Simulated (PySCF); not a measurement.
Isomers of C8H14OSi.

All values: PBE0/pcSseg-1 (PySCF) at GFN2-xTB geometries, gas phase, one conformer each.

**Question.** Rank by LUMO energy, highest first.
A. `[CH2:1]=[CH:2][C@@:3]([CH:4]=[O:5])([CH2:6][SiH3:7])[C:8](=[CH2:9])[CH3:10]` with C1–C2–C3–C4 169°, C2–C3–C4–O5 3°, C2–C3–C6–Si7 -56°, C2–C3–C8–C9 -120°
B. `[CH2:1]=[CH:2][C@:3]([CH:4]=[O:5])([CH2:6][SiH3:7])[CH:8]1[CH2:9][CH2:10]1` with C1–C2–C3–C4 150°, C2–C3–C4–O5 -147°, C2–C3–C6–Si7 160°, C2–C3–C8–C9 43°
C. `[O:1]=[CH:2][C@@H:3]1[CH2:4][SiH2:5][C@H:6]([CH:7]2[CH2:8][CH2:9]2)[CH2:10]1` with O1–C2–C3–C4 3°, Si5–C6–C7–C8 156°, C2–C3–C4–Si5 -156°, C3–C4–Si5–C6 10°, C4–Si5–C6–C7 140°, C6–C7–C8–C9 -109°
D. `[CH3:1][CH2:2][O:3][C:4]1=[CH:5][SiH2:6][C@H:7]2[CH2:8][C@@H:9]1[CH2:10]2` with C1–C2–O3–C4 180°, C2–O3–C4–C5 0°
E. `[CH3:1][C:2]#[C:3][SiH2:4][O:5][CH2:6]/[CH:7]=[CH:8]/[CH2:9][CH3:10]` with C3–Si4–O5–C6 -57°, Si4–O5–C6–C7 179°, O5–C6–C7–C8 125°, C7–C8–C9–C10 118°
F. `[CH2:1]=[CH:2][CH2:3][C@@H:4]1[CH2:5][SiH2:6][C:7](=[CH2:8])[CH2:9][O:10]1` with C1–C2–C3–C4 120°, C2–C3–C4–C5 -170°, C3–C4–C5–Si6 -175°, C4–C5–Si6–C7 36°, C5–Si6–C7–C8 145°, Si6–C7–C9–O10 49°

**Answer.** D (0.47 eV), E (-0.12 eV), F (-0.30 eV), C (-0.58 eV), A (-0.97 eV), B (-1.13 eV).

**Question.** Rank by HOMO–LUMO gap, highest first.
A. `[CH2:1]=[CH:2][C@@:3]([CH:4]=[O:5])([CH2:6][SiH3:7])[C:8](=[CH2:9])[CH3:10]` with C1–C2–C3–C4 169°, C2–C3–C4–O5 3°, C2–C3–C6–Si7 -56°, C2–C3–C8–C9 -120°
B. `[CH2:1]=[CH:2][CH2:3][C@@H:4]1[CH2:5][C@@H:6]([CH:7]=[O:8])[CH2:9][SiH2:10]1` with C1–C2–C3–C4 120°, C2–C3–C4–C5 -175°, C5–C6–C7–O8 88°, C3–C4–C5–C6 -158°, C4–C5–C6–C7 -65°, C5–C6–C9–Si10 -43°, C6–C9–Si10–C4 20°
C. `[O:1]=[C:2](/[CH:3]=[CH:4]/[CH:5]1[CH2:6][CH2:7]1)[CH2:8][CH2:9][SiH3:10]` with O1–C2–C3–C4 -1°, C3–C4–C5–C6 -147°, O1–C2–C8–C9 -17°, C2–C8–C9–Si10 43°
D. `[CH2:1]=[C:2]([CH3:3])[C@@H:4]1[CH:5]=[C:6]([O:7][CH3:8])[CH2:9][SiH2:10]1` with C1–C2–C4–C5 -135°, C5–C6–O7–C8 -1°
E. `[CH:1]1=[CH:2][Si:3]2([CH2:4][CH2:5]1)[CH2:6][CH2:7][O:8][CH2:9][CH2:10]2` with C1–C2–Si3–C4 -6°, C2–Si3–C4–C5 10°, Si3–C4–C5–C1 -12°, C2–Si3–C6–C7 168°
F. `[CH3:1][C:2]#[C:3][SiH2:4][O:5][CH2:6]/[CH:7]=[CH:8]/[CH2:9][CH3:10]` with C3–Si4–O5–C6 -57°, Si4–O5–C6–C7 179°, O5–C6–C7–C8 125°, C7–C8–C9–C10 118°

**Answer.** E (7.27 eV), F (7.10 eV), D (6.82 eV), B (6.55 eV), A (6.38 eV), C (5.61 eV).

**Question.** Rank by the lowest Hirshfeld charge on any atom, lowest value first.
A. `[O:1]=[C:2](/[CH:3]=[CH:4]/[CH:5]1[CH2:6][CH2:7]1)[CH2:8][CH2:9][SiH3:10]` with O1–C2–C3–C4 -1°, C3–C4–C5–C6 -147°, O1–C2–C8–C9 -17°, C2–C8–C9–Si10 43°
B. `[O:1]=[CH:2][C@@H:3]1[CH2:4][SiH2:5][C@H:6]([CH:7]2[CH2:8][CH2:9]2)[CH2:10]1` with O1–C2–C3–C4 3°, Si5–C6–C7–C8 156°, C2–C3–C4–Si5 -156°, C3–C4–Si5–C6 10°, C4–Si5–C6–C7 140°, C6–C7–C8–C9 -109°
C. `[CH2:1]=[CH:2][C@@:3]([CH:4]=[O:5])([CH2:6][SiH3:7])[C:8](=[CH2:9])[CH3:10]` with C1–C2–C3–C4 169°, C2–C3–C4–O5 3°, C2–C3–C6–Si7 -56°, C2–C3–C8–C9 -120°
D. `[CH2:1]=[CH:2][C@:3]([CH:4]=[O:5])([CH2:6][SiH3:7])[CH:8]1[CH2:9][CH2:10]1` with C1–C2–C3–C4 150°, C2–C3–C4–O5 -147°, C2–C3–C6–Si7 160°, C2–C3–C8–C9 43°

**Answer.** B (-0.217 e), C (-0.201 e), A (-0.179 e), D (-0.160 e).

All values together:

```json
{"SMILES": "C1=C[Si]2(CC1)CCOCC2", "μ (D)": "1.63", "HOMO (eV)": "-7.18", "LUMO (eV)": "0.09", "lowest IAO charge (e)": "-0.567 (C)", "highest IAO charge (e)": "+1.024 (Si)", "lowest Hirshfeld charge (e)": "-0.174 (C)", "highest Hirshfeld charge (e)": "+0.385 (Si)"}
{"SMILES": "C=C(C)/C=C\\C(=O)CC[SiH3]", "μ (D)": "3.78", "HOMO (eV)": "-7.20", "LUMO (eV)": "-2.14", "lowest IAO charge (e)": "-0.538 (C)", "highest IAO charge (e)": "+0.617 (Si)", "lowest Hirshfeld charge (e)": "-0.160 (C)", "highest Hirshfeld charge (e)": "+0.271 (Si)"}
{"SMILES": "C=C[C@](C=O)(C[SiH3])C1CC1", "μ (D)": "3.57", "HOMO (eV)": "-7.48", "LUMO (eV)": "-1.13", "lowest IAO charge (e)": "-0.535 (C)", "highest IAO charge (e)": "+0.611 (Si)", "lowest Hirshfeld charge (e)": "-0.160 (O/C)", "highest Hirshfeld charge (e)": "+0.274 (Si)"}
{"SMILES": "O=C(/C=C/C1CC1)CC[SiH3]", "μ (D)": "5.12", "HOMO (eV)": "-7.31", "LUMO (eV)": "-1.70", "lowest IAO charge (e)": "-0.537 (C)", "highest IAO charge (e)": "+0.619 (Si)", "lowest Hirshfeld charge (e)": "-0.179 (O)", "highest Hirshfeld charge (e)": "+0.268 (Si)"}
{"SMILES": "C=CC[C@@H]1C[SiH2]C(=C)CO1", "μ (D)": "0.92", "HOMO (eV)": "-7.23", "LUMO (eV)": "-0.30", "lowest IAO charge (e)": "-0.556 (C)", "highest IAO charge (e)": "+0.744 (Si)", "lowest Hirshfeld charge (e)": "-0.169 (C)", "highest Hirshfeld charge (e)": "+0.331 (Si)"}
{"SMILES": "CCOC1=C[SiH2][C@H]2C[C@@H]1C2", "μ (D)": "1.18", "HOMO (eV)": "-6.52", "LUMO (eV)": "0.47", "lowest IAO charge (e)": "-0.576 (C)", "highest IAO charge (e)": "+0.759 (Si)", "lowest Hirshfeld charge (e)": "-0.208 (C)", "highest Hirshfeld charge (e)": "+0.322 (Si)"}
{"SMILES": "C=CC[C@@H]1C[C@@H](C=O)C[SiH2]1", "μ (D)": "2.72", "HOMO (eV)": "-7.42", "LUMO (eV)": "-0.87", "lowest IAO charge (e)": "-0.538 (C)", "highest IAO charge (e)": "+0.726 (Si)", "lowest Hirshfeld charge (e)": "-0.182 (O)", "highest Hirshfeld charge (e)": "+0.319 (Si)"}
{"SMILES": "C=C[C@@](C=O)(C[SiH3])C(=C)C", "μ (D)": "2.55", "HOMO (eV)": "-7.35", "LUMO (eV)": "-0.97", "lowest IAO charge (e)": "-0.522 (C)", "highest IAO charge (e)": "+0.591 (Si)", "lowest Hirshfeld charge (e)": "-0.201 (O)", "highest Hirshfeld charge (e)": "+0.305 (Si)"}
{"SMILES": "O=C[C@@H]1C[SiH2][C@H](C2CC2)C1", "μ (D)": "2.71", "HOMO (eV)": "-7.31", "LUMO (eV)": "-0.58", "lowest IAO charge (e)": "-0.547 (C)", "highest IAO charge (e)": "+0.734 (Si)", "lowest Hirshfeld charge (e)": "-0.217 (O)", "highest Hirshfeld charge (e)": "+0.342 (Si)"}
{"SMILES": "C=C(C)[C@@H]1C=C(OC)C[SiH2]1", "μ (D)": "1.04", "HOMO (eV)": "-6.42", "LUMO (eV)": "0.40", "lowest IAO charge (e)": "-0.559 (C)", "highest IAO charge (e)": "+0.756 (Si)", "lowest Hirshfeld charge (e)": "-0.170 (C)", "highest Hirshfeld charge (e)": "+0.352 (Si)"}
{"SMILES": "CC#C[SiH2]OC/C=C/CC", "μ (D)": "2.05", "HOMO (eV)": "-7.22", "LUMO (eV)": "-0.12", "lowest IAO charge (e)": "-0.640 (O)", "highest IAO charge (e)": "+1.021 (Si)", "lowest Hirshfeld charge (e)": "-0.223 (O)", "highest Hirshfeld charge (e)": "+0.404 (Si)"}
{"SMILES": "CC#C[C@@](C)(C=O)[C@H](C)[SiH3]", "μ (D)": "3.95", "HOMO (eV)": "-7.36", "LUMO (eV)": "-1.11", "lowest IAO charge (e)": "-0.437 (C)", "highest IAO charge (e)": "+0.598 (Si)", "lowest Hirshfeld charge (e)": "-0.156 (O)", "highest Hirshfeld charge (e)": "+0.271 (Si)"}
```

Conformers: `[CH:1]1=[CH:2][Si:3]2([CH2:4][CH2:5]1)[CH2:6][CH2:7][O:8][CH2:9][CH2:10]2` with C1–C2–Si3–C4 -6°, C2–Si3–C4–C5 10°, Si3–C4–C5–C1 -12°, C2–Si3–C6–C7 168°; `[CH2:1]=[C:2]([CH3:3])/[CH:4]=[CH:5]\[C:6](=[O:7])[CH2:8][CH2:9][SiH3:10]` with C1–C2–C4–C5 164°, C4–C5–C6–O7 -36°, C5–C6–C8–C9 160°, C6–C8–C9–Si10 43°; `[CH2:1]=[CH:2][C@:3]([CH:4]=[O:5])([CH2:6][SiH3:7])[CH:8]1[CH2:9][CH2:10]1` with C1–C2–C3–C4 150°, C2–C3–C4–O5 -147°, C2–C3–C6–Si7 160°, C2–C3–C8–C9 43°; `[O:1]=[C:2](/[CH:3]=[CH:4]/[CH:5]1[CH2:6][CH2:7]1)[CH2:8][CH2:9][SiH3:10]` with O1–C2–C3–C4 -1°, C3–C4–C5–C6 -147°, O1–C2–C8–C9 -17°, C2–C8–C9–Si10 43°; `[CH2:1]=[CH:2][CH2:3][C@@H:4]1[CH2:5][SiH2:6][C:7](=[CH2:8])[CH2:9][O:10]1` with C1–C2–C3–C4 120°, C2–C3–C4–C5 -170°, C3–C4–C5–Si6 -175°, C4–C5–Si6–C7 36°, C5–Si6–C7–C8 145°, Si6–C7–C9–O10 49°; `[CH3:1][CH2:2][O:3][C:4]1=[CH:5][SiH2:6][C@H:7]2[CH2:8][C@@H:9]1[CH2:10]2` with C1–C2–O3–C4 180°, C2–O3–C4–C5 0°; `[CH2:1]=[CH:2][CH2:3][C@@H:4]1[CH2:5][C@@H:6]([CH:7]=[O:8])[CH2:9][SiH2:10]1` with C1–C2–C3–C4 120°, C2–C3–C4–C5 -175°, C5–C6–C7–O8 88°, C3–C4–C5–C6 -158°, C4–C5–C6–C7 -65°, C5–C6–C9–Si10 -43°, C6–C9–Si10–C4 20°; `[CH2:1]=[CH:2][C@@:3]([CH:4]=[O:5])([CH2:6][SiH3:7])[C:8](=[CH2:9])[CH3:10]` with C1–C2–C3–C4 169°, C2–C3–C4–O5 3°, C2–C3–C6–Si7 -56°, C2–C3–C8–C9 -120°; `[O:1]=[CH:2][C@@H:3]1[CH2:4][SiH2:5][C@H:6]([CH:7]2[CH2:8][CH2:9]2)[CH2:10]1` with O1–C2–C3–C4 3°, Si5–C6–C7–C8 156°, C2–C3–C4–Si5 -156°, C3–C4–Si5–C6 10°, C4–Si5–C6–C7 140°, C6–C7–C8–C9 -109°; `[CH2:1]=[C:2]([CH3:3])[C@@H:4]1[CH:5]=[C:6]([O:7][CH3:8])[CH2:9][SiH2:10]1` with C1–C2–C4–C5 -135°, C5–C6–O7–C8 -1°; `[CH3:1][C:2]#[C:3][SiH2:4][O:5][CH2:6]/[CH:7]=[CH:8]/[CH2:9][CH3:10]` with C3–Si4–O5–C6 -57°, Si4–O5–C6–C7 179°, O5–C6–C7–C8 125°, C7–C8–C9–C10 118°; `[CH3:1][C:2]#[C:3][C@@:4]([CH3:5])([CH:6]=[O:7])[C@H:8]([CH3:9])[SiH3:10]` with C3–C4–C6–O7 150°, C3–C4–C8–C9 -43°.

Time and hardware: 12 timed runs behind this (PBE0/pcSseg-1 NMR shielding; inputs of 24 atoms) needed 65 s to 3.6 min of wall time each (median 2 min), on one thread of various Arm Neoverse and Intel Xeon processors. The hosts were shared, so the times are rough.
